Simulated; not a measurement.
Breaking the Zn1–I3 bond in FIZn (SMILES [F][Zn][I]) (multiplicity 1 held, fragments rigid). Energies count from the point at 2.411 Å.
Geometry at that point (charge 0, multiplicity 1):
```xyz
3

Zn     0.0000     0.0000    -1.2169
F      0.0000     0.0000    -2.9743
I      0.0000     0.0000     1.1939
```

Restricted levels (R-, RO-) in cc, def2 and unpolarised 6-31G sets keep to the state of the molecule at rest. Unrestricted levels (U-) break spin symmetry where that is lower. Active spaces are followed from a long bond inwards. Curves can end on different states.

Frozen-core correlation. Filled d and f shells under p-block atoms count as core.

Programs: an electronic-structure code (Gaussian orbitals). Each number belongs to the level named beside it. In def2 rows elements past Kr take small-core potentials, without spin–orbit coupling.

```json
[
 {"level": "R-r2SCAN/def2-TZVPP", "energy at R = 7.715 Å (kcal/mol)": "101.14"},
 {"level": "U-r2SCAN/def2-TZVPP", "energy at R = 7.715 Å (kcal/mol)": "80.48"},
 {"level": "R-B3LYP/def2-TZVPP", "energy at R = 7.715 Å (kcal/mol)": "99.02"},
 {"level": "R-wB97X-V/def2-TZVPP", "energy at R = 7.715 Å (kcal/mol)": "138.96"},
 {"level": "U-wB97X-V/def2-TZVPP", "energy at R = 7.715 Å (kcal/mol)": "?"},
 {"level": "U-SCS-MP2/def2-TZVPP", "energy at R = 7.715 Å (kcal/mol)": "77.32"},
 {"level": "U-CCSD/def2-TZVPP", "energy at R = 7.715 Å (kcal/mol)": "75.02"},
 {"level": "R-CCSD(T)/def2-TZVPP", "energy at R = 7.715 Å (kcal/mol)": "52.90"},
 {"level": "FIC-MRCISD+Q on CASSCF(6,4)/def2-TZVPP", "energy at R = 7.715 Å (kcal/mol)": "75.98"}
]
```

Restricted coupled cluster breaks down on a bond stretched this far: the R-CCSD(T) value, far below the U-CCSD and FIC-MRCISD+Q ones, is a failure of the method and not the bond's true energy.

Q: Complete the blanks.

A: 
- U-wB97X-V/def2-TZVPP, energy at R = 7.715 Å (kcal/mol): 82.37

Doubts at one or more of the structures used: a restricted determinant that unrestricted orbitals would lower (R-r2SCAN/def2-TZVPP, R-B3LYP/def2-TZVPP, R-wB97X-V/def2-TZVPP, R-CCSD(T)/def2-TZVPP); a spin-contaminated determinant (U-r2SCAN/def2-TZVPP, U-wB97X-V/def2-TZVPP, U-SCS-MP2/def2-TZVPP, U-CCSD/def2-TZVPP); other coupled-cluster roots lie near (R-CCSD(T)/def2-TZVPP); T1 above 0.05 (R-CCSD(T)/def2-TZVPP); active orbitals that take no part (FIC-MRCISD+Q on CASSCF(6,4)/def2-TZVPP).

The program is a quantum-chemistry and plane-wave code.
